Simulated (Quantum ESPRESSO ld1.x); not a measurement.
Results of a calculation; reference values are marked as such.
Task: The neptunium ion Np75+, 18 electrons, occupied as [Ar]. Level of theory: Dirac Kohn-Sham, LDA (Slater exchange, Perdew-Zunger correlation), spin-unpolarised, spherical densities, point nucleus (ld1.x of Quantum ESPRESSO 7.5).

Spin-orbit splittings of the eigenvalues, e(l+1/2) - e(l-1/2), with zeta = 2 splitting/(2l+1) and mean radii in bohr:

shell  occ.  splitting (eV)  zeta (eV)  <r> j=l-1/2  <r> j=l+1/2
2p        6            4099       2733      0.04460      0.05471
3p        6               ?          ?       0.1274       0.1430

Estimate the 3p splitting.

Result: 1092 eV (zeta = 728.1 eV).

Cost: the run behind this took 0.78 s on one thread (processor not recorded).
